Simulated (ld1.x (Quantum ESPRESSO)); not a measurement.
**LDA (PZ) ultrasoft dataset for Ac, fully relativistic all-electron reference.**

* Element: Ac
* Generator: ld1.x (Quantum ESPRESSO) 7.5
* Type: ultrasoft
* Functional: LDA (PZ)
* Relativity: fully relativistic
* Frozen core: [Xe] 4f14 5d10
* Valence charge: 11
* Reference configuration: 6s2 6p6 6d1 7s2 7p0
* Partial waves: 6s (bound): rcut 2.20, rcutus 2.90 bohr; 7s (bound): rcut 2.20, rcutus 2.90 bohr; 6p (bound): rcut 2.95, rcutus 4.05 bohr; 7p (bound, empty): rcut 2.95, rcutus 4.05 bohr; 6d (bound): rcut 2.30, rcutus 2.80 bohr; 6d channel at 3.3 Ry: rcut 2.30, rcutus 2.80 bohr; 5f channel at 0.4 Ry: rcut 2.80, rcutus 3.05 bohr; 5f channel at 1.85 Ry: rcut 2.80, rcutus 3.05 bohr
* Local potential: all-electron potential smoothed inside 3.05 bohr (lloc = -1)
* Core correction: none
* Augmentation charge: PSQ, radius 1.55 bohr

Open shells are filled in proportion to 2j + 1 (rel_dist='average').

All-electron outer shells of the reference configuration (LDA (PZ), scalar-relativistic, ld1.x):

| shell | level (eV) | outermost node (bohr) | outermost maximum (bohr) |
| --- | --- | --- | --- |
| 5d | -80.17 | 0.45 | 0.86 |
| 6s | -40.82 | 0.83 | 1.45 |
| 6p | -20.25 | 0.95 | 1.75 |
| 7s | -4.09 | 1.90 | 3.71 |
| 6d | -2.38 | 1.17 | 2.65 |
| 7p | -1.25 | 2.40 | 5.20 |

Q: Does this generation succeed?

A: No. ld1.x (Quantum ESPRESSO) 7.5 stopped with "chargeps: negative rho": the spherical valence density built from the smooth waves and the augmentation charge turned negative at some radius.

Time and hardware: the run behind this lasted 0.33 s of wall time on one thread (processor not recorded).
